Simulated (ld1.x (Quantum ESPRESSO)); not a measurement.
# Scattering properties, ultrasoft potential for N

N, ultrasoft, made with ld1.x (Quantum ESPRESSO) 7.5 (BLYP, scalar-relativistic). Core [He], reference 2s2 2p0 (charge +3). Waves: 2s (bound): rcut 0.60, rcutus 0.70 bohr; 2s channel at -4.1 Ry: rcut 0.60, rcutus 0.70 bohr; 2p (bound, empty): rcut 2.00, rcutus 2.22 bohr; 2p channel at -3.45 Ry: rcut 2.00, rcutus 2.22 bohr. Local part: all-electron potential smoothed inside 1.95 bohr (lloc = -1). Core correction: a·sin(br)/r model core, default radius (core density twice the valence density). Augmentation charge: PSQ, inside the norm-conserving radii.

The phase is arctan(r·u′/u) with u = r·R(r), unwrapped; energies in Ry, scanned from -7 to 5 Ry. A pole is an energy at which the radial function vanishes at the test radius. The pseudo phase is shifted by a multiple of π to meet the all-electron one at the reference energy, and phase errors are pseudo minus all-electron; the curves can meet again beyond the range given. Levels narrower than the energy grid can be missing from the lists of poles.

Question: For each channel, where are the poles, and over which energies does the pseudopotential scatter like the atom?

Answer:

```tsv
channel	radius (bohr)	reference energy (Ry)	poles, all-electron	poles, pseudo	unbroken range about the reference energy with phases within 0.05 rad	phase error 1 Ry above the reference energy (rad)
s	2.39	-5.00	-4.87, 2.00	-4.87, 2.00	the whole range	-0.000
p	2.39	-4.20	-4.08, 1.78	-4.08, 0.85	below -1.7	-0.000
```

Phases in the p channel:

```tsv
E (Ry)	all-electron	pseudo
-7.00	1.368	1.367
-6.48	1.352	1.351
-5.96	1.331	1.331
-5.44	1.300	1.299
-4.92	1.236	1.235
-4.40	0.730	0.729
-3.88	-1.706	-1.706
-3.36	-1.827	-1.827
-2.84	-1.912	-1.913
-2.32	-2.027	-2.032
-1.80	-2.244	-2.277
-1.28	-2.794	-2.990
-0.76	-3.778	-4.047
-0.24	-4.291	-4.449
0.28	-4.495	-4.612
0.80	-4.600	-4.705
1.32	-4.667	-4.774
1.84	-4.718	-4.837
2.36	-4.760	-4.904
2.88	-4.801	-4.992
3.40	-4.847	-5.127
3.92	-4.904	-5.386
4.44	-4.988	-5.972
4.96	-5.144	-6.811
```

Cost: the run behind this took 0.54 s of wall time on one thread (processor not recorded).
